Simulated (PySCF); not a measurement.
C₅H₁₁N₂, charge -1, singlet, at a GFN2-xTB geometry (a state made from the parent by changing its charge) (in this run its highest filled SCF level lies above zero, so its values depend strongly on the basis, on diffuse functions most of all); R2SCAN/STO-3G (PySCF).

PySCF was given this input:
```python
from pyscf import gto, scf, dft

mol = gto.M(
    atom='''
C     2.54633656    0.34613736    0.04126230
C     1.01659727    0.59806744   -0.13674803
N     0.45094667    1.49651782   -0.70529373
N     0.36602343   -0.57276357    0.63718732
C    -1.03838185   -0.79589937    0.39669959
C    -1.80856950    0.44788034    0.83386891
C    -1.35572873   -1.09781319   -1.08108936
H     2.78656341    0.17722451    1.09263820
H     2.86783606   -0.52840364   -0.53383155
H     3.09633348    1.21632692   -0.31724544
H     0.89088290   -1.42013345    0.42737675
H    -1.36062988   -1.67035360    1.00641352
H    -1.35494912    1.27273857    0.27573907
H    -1.67252320    0.62004679    1.89963496
H    -2.87248598    0.35556613    0.61307309
H    -2.42631140   -1.23372109   -1.23984936
H    -1.00079041   -0.24767044   -1.65952531
H    -0.83423889   -1.99813603   -1.41163928
''',
    basis='sto-3g',
    charge=-1,
    verbose=4,
)

mf = dft.RKS(mol)
mf.xc = 'r2scan'
mf.kernel()
```

Question: What does PySCF print? Leave out banner, timings and long lists.

Answer: 
```
PySCF version 2.14.0

[INPUT] verbose = 4
[INPUT] num. atoms = 18
[INPUT] num. electrons = 56
[INPUT] charge = -1
[INPUT] spin (= nelec alpha-beta = 2S) = 0
[INPUT] symmetry False subgroup None
[INPUT] Mole.unit = angstrom
[INPUT] Symbol           X                Y                Z      unit          X                Y                Z       unit  Magmom
[INPUT]  1 C      2.546336560000   0.346137360000   0.041262300000 AA    4.811878719367   0.654104811880   0.077974446270 Bohr   0.0
[INPUT]  2 C      1.016597270000   0.598067440000  -0.136748030000 AA    1.921090419281   1.130183665620  -0.258416324774 Bohr   0.0
[INPUT]  3 N      0.450946670000   1.496517820000  -0.705293730000 AA    0.852165703085   2.828008820331  -1.332811987073 Bohr   0.0
[INPUT]  4 N      0.366023430000  -0.572763570000   0.637187320000 AA    0.691684037874  -1.082366281428   1.204109524846 Bohr   0.0
[INPUT]  5 C     -1.038381850000  -0.795899370000   0.396699590000 AA   -1.962257309219  -1.504031832014   0.749653578827 Bohr   0.0
[INPUT]  6 C     -1.808569500000   0.447880340000   0.833868910000 AA   -3.417701032242   0.846371179177   1.575783863690 Bohr   0.0
[INPUT]  7 C     -1.355728730000  -1.097813190000  -1.081089360000 AA   -2.561955998904  -2.074566265035  -2.042962806581 Bohr   0.0
[INPUT]  8 H      2.786563410000   0.177224510000   1.092638200000 AA    5.265841673634   0.334905786460   2.064786951238 Bohr   0.0
[INPUT]  9 H      2.867836060000  -0.528403640000  -0.533831550000 AA    5.419424723552  -0.998538162823  -1.008795426152 Bohr   0.0
[INPUT] 10 H      3.096333480000   1.216326920000  -0.317245440000 AA    5.851222267521   2.298524756736  -0.599506995867 Bohr   0.0
[INPUT] 11 H      0.890882900000  -1.420133450000   0.427376750000 AA    1.683524690058  -2.683663280834   0.807625009507 Bohr   0.0
[INPUT] 12 H     -1.360629880000  -1.670353600000   1.006413520000 AA   -2.571217830100  -3.156510835181   1.901845920859 Bohr   0.0
[INPUT] 13 H     -1.354949120000   1.272738570000   0.275739070000 AA   -2.560482749520   2.405127325471   0.521071324142 Bohr   0.0
[INPUT] 14 H     -1.672523200000   0.620046790000   1.899634960000 AA   -3.160610784981   1.171718617516   3.589789811049 Bohr   0.0
[INPUT] 15 H     -2.872485980000   0.355566130000   0.613073090000 AA   -5.428211798853   0.671922604871   1.158540234441 Bohr   0.0
[INPUT] 16 H     -2.426311400000  -1.233721090000  -1.239849360000 AA   -4.585064038910  -2.331394974200  -2.342975726117 Bohr   0.0
[INPUT] 17 H     -1.000790410000  -0.247670440000  -1.659525310000 AA   -1.891219782991  -0.468029300751  -3.136048332684 Bohr   0.0
[INPUT] 18 H     -0.834238890000  -1.998136030000  -1.411639280000 AA   -1.576483024561  -3.775929856326  -2.667611625878 Bohr   0.0

nuclear repulsion = 310.971697062427
number of shells = 32
number of NR pGTOs = 138
number of NR cGTOs = 46
basis = sto-3g
ecp = {}

******** <class 'pyscf.dft.rks.RKS'> ********
method = RKS
initial guess = minao
damping factor = 0
level_shift factor = 0
DIIS = <class 'pyscf.scf.diis.CDIIS'>
diis_start_cycle = 1
diis_space = 8
diis_damp = 0
SCF conv_tol = 1e-09
SCF conv_tol_grad = None
SCF max_cycles = 50
direct_scf = True
direct_scf_tol = 1e-13
XC library pyscf.dft.libxc version 7.1.2
    S. Lehtola, C. Steigemann, M. J. T. Oliveira, and M. A. L. Marques,  SoftwareX 7, 1–5 (2018)
XC functionals = r2scan
    J. W. Furness, A. D. Kaplan, J. Ning, J. P. Perdew, and J. Sun,  J. Phys. Chem. Lett. 11, 8208–8215 (2020)
    J. W. Furness, A. D. Kaplan, J. Ning, J. P. Perdew, and J. Sun,  J. Phys. Chem. Lett. 11, 9248–9248 (2020)
    J. W. Furness, A. D. Kaplan, J. Ning, J. P. Perdew, and J. Sun,  J. Phys. Chem. Lett. 11, 8208–8215 (2020)
    J. W. Furness, A. D. Kaplan, J. Ning, J. P. Perdew, and J. Sun,  J. Phys. Chem. Lett. 11, 9248–9248 (2020)
radial grids:
    Treutler-Ahlrichs [JCP 102, 346 (1995); DOI:10.1063/1.469408] (M4) radial grids

becke partition: Becke, JCP 88, 2547 (1988); DOI:10.1063/1.454033
pruning grids: <function nwchem_prune>
grids dens level: 3
symmetrized grids: False
atomic radii adjust function: <function treutler_atomic_radii_adjust>
small_rho_cutoff = 0
Set gradient conv threshold to 3.16228e-05
Initial guess from minao.
tot grids = 206288
init E= -303.099496507146
  HOMO = -0.212601699895685  LUMO = 0.0137793936827131  gap/eV = 6.16014
cycle= 1 E= -302.31865316281  delta_E= 0.781  |g|= 0.732  |ddm|= 5.33
  HOMO = 0.428258697295777  LUMO = 0.522303430102324  gap/eV = 2.55909
cycle= 2 E= -301.707527737081  delta_E= 0.611  |g|= 1.62  |ddm|= 3.35
  HOMO = 0.295302726409691  LUMO = 0.483080305243221  gap/eV = 5.10969
cycle= 3 E= -302.495963000175  delta_E= -0.788  |g|= 0.261  |ddm|= 2.53
  HOMO = 0.265031612635459  LUMO = 0.453531290328164  gap/eV = 5.12934
cycle= 4 E= -302.515062199632  delta_E= -0.0191  |g|= 0.0765  |ddm|= 0.458
  HOMO = 0.257404797903707  LUMO = 0.442913661425587  gap/eV = 5.04795
cycle= 5 E= -302.516738962275  delta_E= -0.00168  |g|= 0.0193  |ddm|= 0.13
  HOMO = 0.259733570694173  LUMO = 0.445608833358667  gap/eV = 5.05792
cycle= 6 E= -302.516858298839  delta_E= -0.000119  |g|= 0.00213  |ddm|= 0.0307
  HOMO = 0.260057170606164  LUMO = 0.445967082613293  gap/eV = 5.05887
cycle= 7 E= -302.516859642532  delta_E= -1.34e-06  |g|= 0.000655  |ddm|= 0.00405
  HOMO = 0.259961199895151  LUMO = 0.44586824976931  gap/eV = 5.05879
cycle= 8 E= -302.516859785459  delta_E= -1.43e-07  |g|= 0.000111  |ddm|= 0.00105
  HOMO = 0.259945078386958  LUMO = 0.445851693714014  gap/eV = 5.05878
cycle= 9 E= -302.516859789276  delta_E= -3.82e-09  |g|= 3.15e-05  |ddm|= 0.000198
  HOMO = 0.259946401018166  LUMO = 0.445853876058432  gap/eV = 5.05880
cycle= 10 E= -302.516859789598  delta_E= -3.22e-10  |g|= 2.39e-06  |ddm|= 4.92e-05
  HOMO = 0.259946826988609  LUMO = 0.445854090514494  gap/eV = 5.05879
Extra cycle  E= -302.516859789596  delta_E= 2.05e-12  |g|= 4.01e-06  |ddm|= 8.04e-06
converged SCF energy = -302.516859789596
```
